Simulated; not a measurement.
Spin polarisation of the 7s1 shell in the radium ion Ra+. Start: [Rn] 7s(up 0.5, down 0.5); electrons of 7s are moved from spin down to spin up, other shells keep equal spins. Method: non-relativistic Kohn-Sham, r2SCAN, spin-polarised, spherical densities, point nucleus; meta-GGA in the generalised Kohn-Sham scheme; computed with a radial shooting solver on a logarithmic mesh with Libxc functionals.

\begin{tabular}{lrrrrr}
moment (Bohr magnetons) & E - E(0) (eV) & e(7s up) (eV) & e(7s down) (eV) & 6p down minus up (eV) & 6s down minus up (eV) \\ \hline
0 & 0.000 & -6.827 & -6.827 & 0.000 & 0.000 \\
0.25 & -0.022 & -6.986 & -6.638 & 0.013 & 0.015 \\
0.5 & -0.088 & -7.118 & -6.406 & 0.028 & 0.030 \\
0.75 & -0.201 & -7.223 & -6.115 & 0.044 & 0.044 \\
\end{tabular}

At moment 0.75 the spin-polarisation energy is -0.201 eV and the 7s exchange splitting 1.107 eV, that is 1.476 eV per Bohr magneton; E = -I m^2/4 would give I = 1.428 eV.

Cost: 5 timed runs behind this needed 0.31 to 1 s of wall time each (median 0.52 s), on one thread (processor not recorded).
